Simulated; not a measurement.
Results of a calculation; reference values are marked as such.
Sc, 21 electrons, occupied as [Ar] 3d1 4s2.

Level of theory: non-relativistic Kohn-Sham, r2SCAN, spin-polarised, spherical densities, point nucleus; open shells are filled with parallel spins first; meta-GGA in the generalised Kohn-Sham scheme (a radial shooting solver on a logarithmic mesh with Libxc functionals).

Energy parts (eV):
part                      energy
total                 -20695.851
kinetic                20676.339
electron-nucleus      -48984.074
Hartree                 8668.780
exchange-correlation   -1056.896

Orbitals (lengths in bohr, moments of r in powers of bohr):
orbital,occ.,eigenvalue (eV),<r^4>,<1/r>
1s up,1,-4389.703,0.0001360,20.53
1s down,1,-4389.715,0.0001360,20.53
2s up,1,-476.7237,0.03509,4.267
2s down,1,-476.4447,0.03500,4.269
2p up,3,-392.5001,0.02853,4.184
2p down,3,-392.2868,0.02843,4.186
3s up,1,-56.9526,2.954,1.289
3s down,1,-55.9267,2.945,1.289
3p up,3,-35.1625,4.602,1.165
3p down,3,-34.1165,4.596,1.166
3d up,1,-3.5599,59.74,0.7724
3d down,0,-2.5852,94.86,0.7447
4s up,1,-4.4212,397.6,0.3464
4s down,1,-4.0637,484.8,0.3283

The highest occupied level is 3d up at -3.560 eV. Spin moment in Bohr magnetons: 1. Virial ratio -V/T = 2.00094. The density falls to 0.001 e/bohr^3 at r = 5.01 bohr.

Cost: the calculation behind this took 0.16 s of wall time on one thread (processor not recorded).
